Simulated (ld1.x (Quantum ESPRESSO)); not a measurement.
**Pseudopotential generation for gadolinium: ultrasoft, PBE, scalar-relativistic.**

Input for ld1.x (Quantum ESPRESSO) 7.5:

```
&input
   title='Gd', zed=64., rel=1, dft='PBE', iswitch=3,
   config='[Xe] 4f7 5d1 6s0 6p0',
   nld=4, rlderiv=3.20, eminld=-7.0, emaxld=5.0, deld=0.02
 /
 &inputp
   pseudotype=3, tm=.true., lloc=-2, rcloc=2.05,
   nlcc=.true., new_core_ps=.true., rcore=0.40,
   which_augfun='PSQ', rmatch_augfun=0.70,
   file_pseudopw='Gd.UPF', file_wfcaegen='ae.wfc', file_wfcncgen='nc.wfc', file_beta='beta', file_chi='chi', file_wfcusgen='us.wfc'
 /
8
5S  1  0   2.00   0.00  1.80  2.10  0.0
6S  2  0   0.00   0.00  1.80  2.10  0.0
5P  2  1   6.00   0.00  2.25  2.45  0.0
6P  3  1   0.00   0.00  2.25  2.45  0.0
5D  3  2   1.00   0.00  2.25  2.95  0.0
5D  3  2   0.00  -0.80  2.25  2.95  0.0
4F  4  3   7.00   0.00  0.70  0.80  0.0
4F  4  3   0.00  -1.00  0.70  0.80  0.0
 &test
   configts(1)='4f7 5s2 5p6 5d1 6s0 6p0'
 /
```

Command:

```bash
ld1.x < Gd.in > Gd.out
```

Output (shortened: banner, matrices, multipoles, cross overlaps and the repeated all-electron block are left out):

```
Program LD1 v.7.5
     --------------------------- All-electron run ----------------------------

     Gd
     scalar relativistic calculation

     atomic number is 64.00
     dft =PBE   lsd =0 sic =0 latt =0  beta=0.20 tr2=1.0E-14
     Exchange-correlation= PBE
                           (   1   4   3   4   0   0   0)
     mesh =1263 r(mesh) = 101.10069 a.u. xmin = -7.00 dx = 0.01250
     1 Ry =  13.60569312 eV, c = 137.03599908

     n l     nl                  e(Ry)          e(Ha)          e(eV)
     1 0     1S 1( 2.00)     -3683.6673     -1841.8337    -50118.8474
     2 0     2S 1( 2.00)      -609.0674      -304.5337     -8286.7842
     2 1     2P 1( 6.00)      -542.0786      -271.0393     -7375.3549
     3 0     3S 1( 2.00)      -135.8137       -67.9068     -1847.8389
     3 1     3P 1( 6.00)      -115.0647       -57.5323     -1565.5350
     4 0     4S 1( 2.00)       -28.1663       -14.0832      -383.2220
     4 1     4P 1( 6.00)       -21.3278       -10.6639      -290.1790
     3 2     3D 1(10.00)       -87.6898       -43.8449     -1193.0808
     5 0     5S 1( 2.00)        -4.6684        -2.3342       -63.5166
     5 1     5P 1( 6.00)        -3.0122        -1.5061       -40.9827
     4 2     4D 1(10.00)       -11.8703        -5.9352      -161.5041
     4 3     4F 1( 7.00)        -1.6511        -0.8256       -22.4650
     5 2     5D 1( 1.00)        -1.1156        -0.5578       -15.1780
     6 0     6S 1( 0.00)        -1.1049        -0.5525       -15.0332
     6 1     6P 1( 0.00)        -0.7888        -0.3944       -10.7318

     final scf error:  1.6E-15 reached in  25 iterations

     Etot =  -22540.869868 Ry,  -11270.434934 Ha, -306684.158152 eV

     Ekin =   24206.552856 Ry,   12103.276428 Ha,  329346.929726 eV
     Encl =  -54924.356272 Ry,  -27462.178136 Ha, -747283.936421 eV
     Eh   =    8673.355706 Ry,    4336.677853 Ha,  118007.016083 eV
     Exc  =    -496.422158 Ry,    -248.211079 Ha,   -6754.167541 eV

     normalization and overlap integrals

     s(1S/1S) =  1.000000  <r> =   0.0219  <r2> =    0.0007  r(max) =   0.0140
     s(2S/2S) =  1.000000  <r> =   0.0933  <r2> =    0.0103  r(max) =   0.0794
     s(2P/2P) =  1.000000  <r> =   0.0824  <r2> =    0.0083  r(max) =   0.0642
     s(3S/3S) =  1.000000  <r> =   0.2444  <r2> =    0.0682  r(max) =   0.2239
     s(3P/3P) =  1.000000  <r> =   0.2430  <r2> =    0.0684  r(max) =   0.2212
     s(4S/4S) =  1.000000  <r> =   0.5528  <r2> =    0.3448  r(max) =   0.5174
     s(4P/4P) =  1.000000  <r> =   0.5851  <r2> =    0.3893  r(max) =   0.5372
     s(3D/3D) =  1.000000  <r> =   0.2212  <r2> =    0.0575  r(max) =   0.1811
     s(5S/5S) =  1.000000  <r> =   1.3311  <r2> =    1.9917  r(max) =   1.1956
     s(5P/5P) =  1.000000  <r> =   1.5514  <r2> =    2.7275  r(max) =   1.3547
     s(4D/4D) =  1.000000  <r> =   0.6359  <r2> =    0.4690  r(max) =   0.5577
     s(4F/4F) =  1.000000  <r> =   0.8611  <r2> =    0.9696  r(max) =   0.5647
     s(5D/5D) =  1.000000  <r> =   2.3682  <r2> =    6.5538  r(max) =   1.8750
     s(6S/6S) =  1.000000  <r> =   3.3998  <r2> =   12.9078  r(max) =   3.0530
     s(6P/6P) =  1.000000  <r> =   4.1512  <r2> =   19.2454  r(max) =   3.7758

     ------------------------ End of All-electron run ------------------------

     --------------------- Generating US pseudopotential ---------------------

      Generating local potential from pseudized AE potential:
      Matching radius rcloc =   2.0500
      Enforcing V''(0)=0 (lloc=-2)

      Local pseudo, rcloc= 2.046 Estimated cut-off energy=     7.52 Ry

      Computing core charge for nlcc:

       r > 0.40 : true rho core
      Core charge pseudized with two Bessel functions
      Integrated core pseudo-charge :  26.61
      Wfc-us  5S rcutus= 2.098  Estimated cut-off energy=    12.50 Ry
      Wfc-us  6S rcutus= 2.098  Estimated cut-off energy=    25.20 Ry
      Wfc-us  5P rcutus= 2.438  Estimated cut-off energy=    14.40 Ry
      Wfc-us  6P rcutus= 2.438  Estimated cut-off energy=    26.81 Ry
      Wfc-us  5D rcutus= 2.978  Estimated cut-off energy=    13.17 Ry
      Wfc-us  5D rcutus= 2.978  Estimated cut-off energy=    15.21 Ry
      Wfc-us  4F rcutus= 0.791  Estimated cut-off energy=   247.59 Ry
      Wfc-us  4F rcutus= 0.791  Estimated cut-off energy=   249.89 Ry

     Q pseudized with Bessel functions
     Expected ecutrho=    1101.4716 due to l1=  3   l2=  3

     ------------------- End of pseudopotential generation -------------------

     Computing logarithmic derivative in   3.18957
     Computing logarithmic derivative in   3.18957
     Computing the partial wave expansion
     R is outside the sphere for l=    0 j= 0.00
     R is outside the sphere for l=    0 j= 0.00
     R is outside the sphere for l=    1 j= 0.00
     R is outside the sphere for l=    1 j= 0.00
     R is outside the sphere for l=    2 j= 0.00
     R is outside the sphere for l=    2 j= 0.00
     R is outside the sphere for l=    3 j= 0.00
     R is outside the sphere for l=    3 j= 0.00

     ---------------------- Testing the pseudopotential ----------------------

     Gd
     scalar relativistic calculation

     atomic number is 64.00   valence charge is 18.00
     dft =PBE   lsd =0 sic =0 latt =0  beta=0.20 tr2=1.0E-14
     mesh =1263 r(mesh) = 101.10069 xmin = -7.00 dx = 0.01250

     n l     nl             e AE (Ry)        e PS (Ry)    De AE-PS (Ry)
     4 3     4F   1( 7.00)       -1.65115       -1.65115        0.00000
     1 0     5S   1( 2.00)       -4.66838       -4.66838       -0.00000
     2 1     5P   1( 6.00)       -3.01217       -3.01217       -0.00000
     3 2     5D   1( 1.00)       -1.11556       -1.11556        0.00000
     2 0     6S   1( 0.00)       -1.10492       -1.10492       -0.00000
     3 1     6P   1( 0.00)       -0.78877       -0.78877       -0.00000

     eps = 3.7E-15  iter =  8

     Etot =  -22540.869868 Ry,  -11270.434934 Ha, -306684.158152 eV
     Etotps =  -336.885587 Ry,    -168.442794 Ha,   -4583.561915 eV

     Ekin =     183.487826 Ry,      91.743913 Ha,    2496.479057 eV
     Encl =    -432.629562 Ry,    -216.314781 Ha,   -5886.225055 eV
     Ehrt =     195.620101 Ry,      97.810051 Ha,    2661.547063 eV
     Ecxc =    -147.392769 Ry,     -73.696384 Ha,   -2005.380782 eV
     (Ecc =    -105.354523 Ry,     -52.677261 Ha,   -1433.421305 eV)
     Epseu=    -135.971184 Ry,     -67.985592 Ha,   -1849.982198 eV

     ---------------------- End of pseudopotential test ----------------------
```

Generation and configuration tests took about 1.6 s on one core of a shared server CPU.

Transferability test of the new file with ld1.x, input:

```
&input
   title='Gd', zed=64., rel=1, dft='PBE', iswitch=2,
   config='[Xe] 4f7 5d1 6s0 6p0'
 /
 &test
   file_pseudo='Gd.UPF', nconf=8,
   configts(1)='4f7 5s2 5p6 5d1 6s0 6p0',
   configts(2)='4f7 5s2 5p6 5d1 6s2 6p0',
   configts(3)='4f7 5s2 5p6 5d1 6s1 6p0',
   configts(4)='4f7 5s2 5p6 5d0 6s0 6p0',
   configts(5)='4f7 5s2 5p6 5d1 6s1 6p1',
   configts(6)='4f7 5s2 5p6 5d1 6s0 6p2',
   configts(7)='4f7 5s2 5p6 5d0 6s2 6p0',
   configts(8)='4f8 5s2 5p6 5d0 6s2 6p0'
 /
```

```bash
ld1.x < Gd.test.in > Gd.test.out
```

Pseudopotential blocks of its output, shortened (energy terms left out):

```
     ---------------------- Testing the pseudopotential ----------------------

     n l     nl             e AE (Ry)        e PS (Ry)    De AE-PS (Ry)
     4 3     4F   1( 7.00)       -1.65115       -1.65115        0.00000
     1 0     5S   1( 2.00)       -4.66838       -4.66838       -0.00000
     2 1     5P   1( 6.00)       -3.01217       -3.01217       -0.00000
     3 2     5D   1( 1.00)       -1.11556       -1.11556        0.00000
     2 0     6S   1( 0.00)       -1.10492       -1.10492       -0.00000
     3 1     6P   1( 0.00)       -0.78877       -0.78877       -0.00000

     eps = 3.2E-15  iter =  8

     Etot =  -22540.869868 Ry,  -11270.434934 Ha, -306684.158152 eV
     Etotps =  -336.885587 Ry,    -168.442794 Ha,   -4583.561915 eV

     ---------------------- End of pseudopotential test ----------------------
```

The test run then stopped with an error in chargeps: “negative rho”.
